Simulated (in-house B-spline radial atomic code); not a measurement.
Spin-orbit splittings of orbital energies (j = l + 1/2 less j = l - 1/2) and ratios of mean radii (lower j over upper j) along the 18-electron series, configuration [Ne] 3s2 3p6. Computed with an all-electron radial atomic-structure program (B-spline basis): Dirac-Hartree-Fock, average of the configuration, finite nuclei.

For ions that NIST doesn't list, the configuration is carried over from the isoelectronic series.

```
   ion    Z  splitting of 3p (eV)  radius ratio of 3p  splitting of 2p (eV)  radius ratio of 2p
 Lr85+  103               1865.25                0.86               6941.01              0.7633
 Rf86+  104               1965.75             0.85627               7307.45             0.75734
 Db87+  105               2071.35             0.85244               7692.42             0.75124
 Sg88+  106               2182.35             0.84852               8096.97               0.745
 Bh89+  107                     ?                   ?                     ?                   ?
 Hs90+  108               2421.79             0.84037               8969.46             0.73209
 Mt91+  109               2550.75             0.83613               9439.41             0.72542
 Ds92+  110               2686.46             0.83179               9934.02             0.71859
 Rg93+  111                     ?                   ?                     ?                   ?
 Cn94+  112                2979.8             0.82273               11003.4             0.70443
 Fl96+  114               3305.13             0.81316               12190.3             0.68957
 Mc97+  115               3481.15             0.80817                 12833             0.68186
 Lv98+  116                     ?                   ?                     ?                   ?
 Ts99+  117               3862.44             0.79776                 14227             0.66587
Og100+  118               4069.13             0.79232               14983.7             0.65756
```

Q: Fill in the row of Bh89+.

A: splitting of 3p (eV): 2299.05; radius ratio of 3p: 0.8445; splitting of 2p (eV): 8522.22; radius ratio of 2p: 0.73862.

Q: Fill in the row of Rg93+.

A: splitting of 3p (eV): 2829.39; radius ratio of 3p: 0.82731; splitting of 2p (eV): 10455; radius ratio of 2p: 0.71159.

Q: Fill in the row of Lv98+.

A: splitting of 3p (eV): 3666.64; radius ratio of 3p: 0.80304; splitting of 2p (eV): 13510.9; radius ratio of 2p: 0.67397.

Q: With what power of Z does the column «splitting of 3p (eV)» change over this range?

A: A fit of the logarithm of its size against log Z from Z = 103 to 118 has slope 5.73. An unscreened hydrogenic electron would give 4 at low Z; screening makes the apparent power larger near the neutral end, and relativity raises it again at high Z.

Cost: 15 timed runs behind this took 0.31 to 0.7 s of wall time each (median 0.38 s), on one thread (processor not recorded).
